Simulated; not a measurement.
Relaxation of Cl2H4O2Si2 (intended: SMILES O[Si@H](Cl)O[SiH2]Cl; torsions set: Cl3-Si2-O4-Si5 = 180 deg, Si2-O4-Si5-Cl6 = 180 deg, H7-O1-Si2-Cl3 = 0 deg). Method: PBE/def2-TZVP, restricted.

Input:
```yaml
crystal:
  periodic: [false, false, false]
  atoms:
    - { symbol: O, position_ang: [-1.4105, 0.0225, 1.259] }
    - { symbol: Si, position_ang: [-1.0681, -0.3934, -0.3727] }
    - { symbol: Cl, position_ang: [-2.3587, -1.9179, -1.0185] }
    - { symbol: O, position_ang: [0.5882, -0.8464, -0.5497] }
    - { symbol: Si, position_ang: [1.5628, 0.4651, 0.0049] }
    - { symbol: Cl, position_ang: [3.5891, -0.0304, -0.1871] }
    - { symbol: H, position_ang: [-2.1582, -0.5732, 1.517] }
    - { symbol: H, position_ang: [-1.313, 0.788, -1.2132] }
    - { symbol: H, position_ang: [1.2925, 1.6388, -0.838] }
    - { symbol: H, position_ang: [1.2759, 0.8469, 1.3984] }
basis:
  gaussian: { orbitals: def2-TZVP }
hamiltonian:
  xc: pbe
magnetization:
  spin_polarized: false
relax:
  f_tol: 0.004
  max_steps: 150
  escape_saddle: false
```

Output:

```
[...]
integrals: 0.21 GiB planned
1494 factors; their error is unknown
mean field: 1.15 GiB planned
mean field -44946.95777024 eV, -1651.7702319142 hartree, gradient 9.5e-6 eV, S^2 0.000000; 0 other end points of the search recorded, 0 dependent functions left out
the calculation of the forces begins
reference -44946.95781891 eV, -1651.7702337026 hartree; 41, 41 occupied and 193, 193 virtual orbitals, 1494 factors
relax step  46: F+E_penalty+E_count = -44946.95777024 eV  Δ(F+E_penalty+E_count) = -9.686e-6 eV  max|allowed force component| = 6.715e-3 eV/Å  Δτ_max = 0.0198 Å  (31 SCF iters, accepted)
these checks for a lower state are left out or cut short: starts, cluster_reference, orbital_swaps, neighbouring_geometries, increment
integrals: 0.21 GiB planned
1494 factors; their error is unknown
mean field: 1.15 GiB planned
mean field -44946.95777807 eV, -1651.7702322018 hartree, gradient 9.5e-6 eV, S^2 0.000000; 0 other end points of the search recorded, 0 dependent functions left out
the calculation of the forces begins
reference -44946.95782671 eV, -1651.7702339893 hartree; 41, 41 occupied and 193, 193 virtual orbitals, 1494 factors
relax step  47: F+E_penalty+E_count = -44946.95777807 eV  Δ(F+E_penalty+E_count) = -7.827e-6 eV  max|allowed force component| = 7.148e-3 eV/Å  Δτ_max = 0.0120 Å  (32 SCF iters, accepted)
these checks for a lower state are left out or cut short: starts, cluster_reference, orbital_swaps, neighbouring_geometries, increment
integrals: 0.21 GiB planned
1494 factors; their error is unknown
mean field: 1.15 GiB planned
mean field -44946.95778396 eV, -1651.7702324182 hartree, gradient 9.5e-6 eV, S^2 0.000000; 0 other end points of the search recorded, 0 dependent functions left out
the calculation of the forces begins
reference -44946.95783256 eV, -1651.7702342043 hartree; 41, 41 occupied and 193, 193 virtual orbitals, 1494 factors
relax step  48: F+E_penalty+E_count = -44946.95778396 eV  Δ(F+E_penalty+E_count) = -5.886e-6 eV  max|allowed force component| = 8.788e-3 eV/Å  Δτ_max = 0.0160 Å  (32 SCF iters, accepted)
these checks for a lower state are left out or cut short: starts, cluster_reference, orbital_swaps, neighbouring_geometries, increment
integrals: 0.21 GiB planned
1494 factors; their error is unknown
mean field: 1.15 GiB planned
mean field evaluation 352: about -44946.9578 eV, gradient 7.7e-6 eV
mean field -44946.95779003 eV, -1651.7702326415 hartree, gradient 7.7e-6 eV, S^2 0.000000; 0 other end points of the search recorded, 0 dependent functions left out
the calculation of the forces begins
reference -44946.95783862 eV, -1651.7702344271 hartree; 41, 41 occupied and 193, 193 virtual orbitals, 1494 factors
relax step  49: F+E_penalty+E_count = -44946.95779003 eV  Δ(F+E_penalty+E_count) = -6.078e-6 eV  max|allowed force component| = 5.401e-3 eV/Å  Δτ_max = 0.0048 Å  (24 SCF iters, accepted)
these checks for a lower state are left out or cut short: starts, cluster_reference, orbital_swaps, neighbouring_geometries, increment
integrals: 0.21 GiB planned
1494 factors; their error is unknown
mean field: 1.15 GiB planned
mean field -44946.95779185 eV, -1651.7702327082 hartree, gradient 6.2e-5 eV, S^2 0.000000; 0 other end points of the search recorded, 0 dependent functions left out
the calculation of the forces begins
reference -44946.95784044 eV, -1651.7702344937 hartree; 41, 41 occupied and 193, 193 virtual orbitals, 1494 factors
relax step  50: F+E_penalty+E_count = -44946.95779185 eV  Δ(F+E_penalty+E_count) = -1.815e-6 eV  max|allowed force component| = 4.267e-3 eV/Å  Δτ_max = 0.0010 Å  (20 SCF iters, accepted)
these checks for a lower state are left out or cut short: starts, cluster_reference, orbital_swaps, neighbouring_geometries, increment
integrals: 0.21 GiB planned
1494 factors; their error is unknown
mean field: 1.15 GiB planned
mean field -44946.95779376 eV, -1651.7702327785 hartree, gradient 8.7e-6 eV, S^2 0.000000; 0 other end points of the search recorded, 0 dependent functions left out
the calculation of the forces begins
reference -44946.95784234 eV, -1651.7702345638 hartree; 41, 41 occupied and 193, 193 virtual orbitals, 1494 factors
relax step  51: F+E_penalty+E_count = -44946.95779376 eV  Δ(F+E_penalty+E_count) = -1.913e-6 eV  max|allowed force component| = 2.862e-3 eV/Å  Δτ_max = 0.0031 Å  (24 SCF iters, accepted)
these checks for a lower state are left out or cut short: starts, cluster_reference, orbital_swaps, neighbouring_geometries, increment
integrals: 0.21 GiB planned
1494 factors; their error is unknown
mean field: 1.15 GiB planned
mean field -44946.95779576 eV, -1651.7702328520 hartree, gradient 1.1e-5 eV, S^2 0.000000; 0 other end points of the search recorded, 0 dependent functions left out
the calculation of the forces begins
reference -44946.95784432 eV, -1651.7702346366 hartree; 41, 41 occupied and 193, 193 virtual orbitals, 1494 factors
relax step  52: F+E_penalty+E_count = -44946.95779576 eV  Δ(F+E_penalty+E_count) = -1.998e-6 eV  max|allowed force component| = 4.751e-3 eV/Å  Δτ_max = 0.0061 Å  (24 SCF iters, accepted)
these checks for a lower state are left out or cut short: starts, cluster_reference, orbital_swaps, neighbouring_geometries, increment
integrals: 0.21 GiB planned
1494 factors; their error is unknown
mean field: 1.15 GiB planned
mean field -44946.95779803 eV, -1651.7702329352 hartree, gradient 9.5e-6 eV, S^2 0.000000; 0 other end points of the search recorded, 0 dependent functions left out
the calculation of the forces begins
reference -44946.95784656 eV, -1651.7702347187 hartree; 41, 41 occupied and 193, 193 virtual orbitals, 1494 factors
relax step  53: F+E_penalty+E_count = -44946.95779803 eV  Δ(F+E_penalty+E_count) = -2.266e-6 eV  max|allowed force component| = 6.044e-3 eV/Å  Δτ_max = 0.0108 Å  (32 SCF iters, accepted)
these checks for a lower state are left out or cut short: starts, cluster_reference, orbital_swaps, neighbouring_geometries, increment
integrals: 0.21 GiB planned
1494 factors; their error is unknown
mean field: 1.15 GiB planned
mean field -44946.95779917 eV, -1651.7702329774 hartree, gradient 9.4e-6 eV, S^2 0.000000; 0 other end points of the search recorded, 0 dependent functions left out
the calculation of the forces begins
reference -44946.95784768 eV, -1651.7702347599 hartree; 41, 41 occupied and 193, 193 virtual orbitals, 1494 factors
relax step  54: F+E_penalty+E_count = -44946.95779917 eV  Δ(F+E_penalty+E_count) = -1.147e-6 eV  max|allowed force component| = 4.309e-3 eV/Å  Δτ_max = 0.0082 Å  (32 SCF iters, accepted)
these checks for a lower state are left out or cut short: starts, cluster_reference, orbital_swaps, neighbouring_geometries, increment
integrals: 0.21 GiB planned
1494 factors; their error is unknown
mean field: 1.15 GiB planned
mean field evaluation 384: about -44946.9772 eV, gradient 1.9e-1 eV
mean field -44946.95780020 eV, -1651.7702330152 hartree, gradient 2.0e-5 eV, S^2 0.000000; 0 other end points of the search recorded, 0 dependent functions left out
the calculation of the forces begins
reference -44946.95784870 eV, -1651.7702347975 hartree; 41, 41 occupied and 193, 193 virtual orbitals, 1494 factors
relax step  55: F+E_penalty+E_count = -44946.95780020 eV  Δ(F+E_penalty+E_count) = -1.030e-6 eV  max|allowed force component| = 1.844e-3 eV/Å  Δτ_max = 0.0020 Å  (23 SCF iters, accepted)
integrals: 0.21 GiB planned
1494 factors; their error is unknown
mean field: 1.15 GiB planned
mean field -44946.95780020 eV, -1651.7702330152 hartree, gradient 1.9e-5 eV, S^2 0.000000; 1 other end points of the search recorded, 0 dependent functions left out
the calculation of the forces begins
reference -44946.95784870 eV, -1651.7702347975 hartree; 41, 41 occupied and 193, 193 virtual orbitals, 1494 factors
Total energy: -44946.95784870 eV, -1651.7702347975 hartree
Atom 0 at    -2.429387    -0.152251     0.865065 Å, force    -0.000799    -0.000037     0.000851 eV/Å
Atom 1 at    -1.268387    -0.239324    -0.289207 Å, force    -0.000088    -0.001314    -0.000691 eV/Å
Atom 2 at    -1.146157    -2.148052    -1.061177 Å, force    -0.000010     0.000630     0.000307 eV/Å
Atom 3 at     0.197877     0.150677     0.335907 Å, force     0.001058     0.001844    -0.000068 eV/Å
Atom 4 at     1.750578     0.633394     0.101890 Å, force    -0.000194    -0.000875    -0.000622 eV/Å
Atom 5 at     2.856246    -0.847653    -0.811765 Å, force    -0.000439     0.000547     0.000756 eV/Å
Atom 6 at    -2.430250    -0.827414     1.561516 Å, force     0.000629     0.000191    -0.000953 eV/Å
Atom 7 at    -1.660186     0.708502    -1.353841 Å, force     0.000112    -0.000247     0.000444 eV/Å
Atom 8 at     1.783556     1.827942    -0.785766 Å, force    -0.000034    -0.000389     0.000847 eV/Å
Atom 9 at     2.346110     0.894179     1.437478 Å, force    -0.000234    -0.000350    -0.000872 eV/Å
Dipole moment:    -0.055867     0.145397     0.268612 e Å
```

Vibrations at the relaxed geometry, end of the output:

```
Atom 1 at    -1.268387    -0.239324    -0.289207 Å, force    -0.000104    -0.001311    -0.000581 eV/Å
Atom 2 at    -1.146157    -2.148052    -1.061177 Å, force    -0.000005     0.000621     0.000299 eV/Å
Atom 3 at     0.197877     0.150677     0.335907 Å, force     0.000955     0.001851    -0.000143 eV/Å
Atom 4 at     1.750578     0.633394     0.101890 Å, force     0.000088    -0.000793    -0.000610 eV/Å
Atom 5 at     2.856246    -0.847653    -0.811766 Å, force    -0.000638     0.000552     0.000790 eV/Å
Atom 6 at    -2.430250    -0.827414     1.561516 Å, force     0.000658     0.000192    -0.000952 eV/Å
Atom 7 at    -1.660186     0.708502    -1.353841 Å, force     0.000197    -0.000232     0.000422 eV/Å
Atom 8 at     1.783556     1.827942    -0.785766 Å, force    -0.000059    -0.000399     0.000836 eV/Å
Atom 9 at     2.346110     0.894179     1.437478 Å, force    -0.000238    -0.000355    -0.000879 eV/Å
Dipole moment:    -0.055860     0.145408     0.268618 e Å
Vibrations: 5.77 28.72 65.72 164.13 171.17 258.19 303.50 319.54 506.73 523.70 605.56 631.27 718.01 757.41 804.00 849.60 878.05 918.14 934.58 1085.38 2191.36 2212.61 2247.76 3761.35 cm⁻¹, zero-point energy 1.298254 eV
```

Outcome: the intended bonds are there; very flat minimum (lowest mode 6 cm⁻¹; its symmetry is not resolved). Another start of this set ends 0.97 kcal/mol lower at this level (same bonds; that end against this one: sorted bond angles differing by up to 8°; O–Si–O–Si torsions 72° against 161°; C1). Bonds are judged by distance (1.2 times the sum of covalent radii, 1.32 for bridging hydrogen, 1.5 where pieces are held stiffly; atoms across a flat four-ring of two O, N, S or halogen bridges, and doubly bridged s-block atoms, are not joined).
